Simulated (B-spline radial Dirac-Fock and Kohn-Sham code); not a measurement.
## The K (1s) hole of seaborgium ions: width and yield against charge

These are calculated numbers from a radial B-spline solver; the model is one-electron (LDA, Dirac) transition rates at Dirac-Fock energies. Tabulated ground configurations, configuration averages; single configurations, so decays that open only by mixing (as 1s 2s² with 1s 2p² in Be-like ions) are missing and such tiny yields are far too low.

```
 ion      configuration  radiative (eV)  non-radiative (eV)  yield
  Sg  [Rn] 5f14 6d4 7s2             159                2.82  0.983
 Sg⁺  [Rn] 5f14 6d3 7s2             159                2.82  0.983
Sg²⁺  [Rn] 5f14 6d3 7s1             159                2.82  0.983
Sg³⁺      [Rn] 5f14 6d3             159                2.82  0.983
Sg⁴⁺      [Rn] 5f14 6d2             159                2.82  0.983
Sg⁵⁺      [Rn] 5f14 6d1             159                2.82  0.983
Sg⁶⁺          [Rn] 5f14             159                2.82  0.983
```
